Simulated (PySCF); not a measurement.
Predicted microwave data (PBE0/pcSseg-1 in PySCF (dipole) on a GFN2-xTB geometry, gas phase) for one isomer of C4H10ClPSi2:

```
Rotational constants : A = 1267, B = 608.2, C = 471.2 MHz
Dipole components    : |μa| = 2.63 D, |μb| = 0.25 D, |μc| = 1.41 D
Inertial defect      : -157.19 u·Å²
κ                    : -0.66
```

Problem. Which structure is it? (One computed conformer of each.)
A. `[CH3:1][C@@H:2]([Cl:3])[Si@@H:4]([PH2:5])[C:6]#[C:7][SiH3:8]` with C1–C2–Si4–P5 -52°, C2–Si4–P5–H -80° and -173°
B. `[CH3:1][C:2]#[C:3][SiH2:4][CH2:5][Si@H:6]([PH2:7])[Cl:8]` with C3–Si4–C5–Si6 -69°, Si4–C5–Si6–P7 57°, C5–Si6–P7–H -57° and 35°
C. `[CH2:1]=[CH:2]/[C:3](=[CH:4]/[SiH3:5])[Si@H:6]([PH2:7])[Cl:8]` with C1–C2–C3–C4 -158°, C2–C3–Si6–P7 -100°, C3–Si6–P7–H 73° and 166°

Solution. B. It is CC#C[SiH2]C[Si@H](P)Cl, an asymmetric top, point group C1. The candidates at the same level (rigid rotor, commonest isotopes):

```
                        SMILES  A (MHz)  B (MHz)  C (MHz)  μa (D)  μb (D)  μc (D)  Δ (u·Å²)  point group                        rotor
   C=C/C(=C/[SiH3])[Si@H](P)Cl    934.6    844.0    629.2    2.18    0.42    0.11   -336.24           C1               asymmetric top
        CC#C[SiH2]C[Si@H](P)Cl     1267    608.2    471.2    2.63    0.25    1.41   -157.19           C1               asymmetric top
C[C@@H](Cl)[Si@@H](P)C#C[SiH3]     1612    413.4    365.2    2.04    0.32    0.06   -152.31           C1  near-prolate asymmetric top
```

`C[C@@H](Cl)[Si@@H](P)C#C[SiH3]` has B 32 % too low; `C=C/C(=C/[SiH3])[Si@H](P)Cl` has B 39 % too high. No structure here is proved a minimum.

Timing: 3 timed runs behind this (PBE0/pcSseg-1 NMR shielding; inputs of 18 atoms) took 47 to 49 s of wall time each, on one thread of Arm Neoverse V1. The hosts were shared with other jobs, which can slow a run.
